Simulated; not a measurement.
Species: At IV. Configuration: [Hg] 6p2.

Method: scalar-relativistic Kohn-Sham, PBEsol, spin-polarised, spherical densities, finite nucleus; open shells are filled with parallel spins first (spin-orbit coupling, left out, can overturn this in heavy ions); Fermi nuclear charge, rms radius 5.5391 fm; computed with a radial shooting solver on a logarithmic mesh with Libxc functionals.

Energy parts (eV):
total: -621833.34
kinetic: 709835.93
electron-nucleus: -1555365.08
Hartree: 234695.15
exchange-correlation: -10999.33

Orbitals (lengths in bohr, moments of r in powers of bohr; r(90%) holds 90 % of the orbital's charge):
orbital	occ.	eigenvalue (eV)	<r>	r(90%)	<1/r>
1s up	1	-95855.69	0.01529	0.0281	107.2
1s down	1	-95855.64	0.01529	0.0281	107.2
2s up	1	-17404.86	0.06433	0.100	25.20
2s down	1	-17404.84	0.06433	0.100	25.20
2p up	3	-14816.12	0.05883	0.0961	21.86
2p down	3	-14816.09	0.05883	0.0961	21.86
3s up	1	-4269.590	0.1660	0.244	9.334
3s down	1	-4269.559	0.1660	0.244	9.334
3p up	3	-3534.757	0.1685	0.252	8.371
3p down	3	-3534.723	0.1685	0.252	8.371
3d up	5	-2817.386	0.1528	0.237	7.833
3d down	5	-2817.354	0.1528	0.237	7.833
4s up	1	-1028.401	0.3634	0.520	4.039
4s down	1	-1028.351	0.3634	0.520	4.039
4p up	3	-787.6044	0.3885	0.562	3.612
4p down	3	-787.5510	0.3885	0.562	3.612
4d up	5	-518.9558	0.4065	0.604	3.255
4d down	5	-518.8960	0.4064	0.604	3.255
4f up	7	-224.9796	0.4177	0.657	2.883
4f down	7	-224.9135	0.4177	0.657	2.883
5s up	1	-216.6474	0.7884	1.12	1.743
5s down	1	-216.5090	0.7883	1.12	1.743
5p up	3	-147.0530	0.8945	1.28	1.500
5p down	3	-146.9068	0.8938	1.28	1.501
5d up	5	-69.7367	1.117	1.66	1.174
5d down	5	-69.3886	1.110	1.64	1.180
6s up	1	-48.0530	1.852	2.63	0.6960
6s down	1	-46.4382	1.837	2.62	0.7048
6p up	2	-33.1677	2.246	3.21	0.5647
6p down	0	-31.2667	2.250	3.23	0.5661

The highest occupied level is 6p up at -33.168 eV. Spin moment in Bohr magnetons: 2.

Run time: the calculation behind this needed 0.5 s of wall time on one thread of Intel Xeon Platinum 8259CL. The host was shared with other jobs.
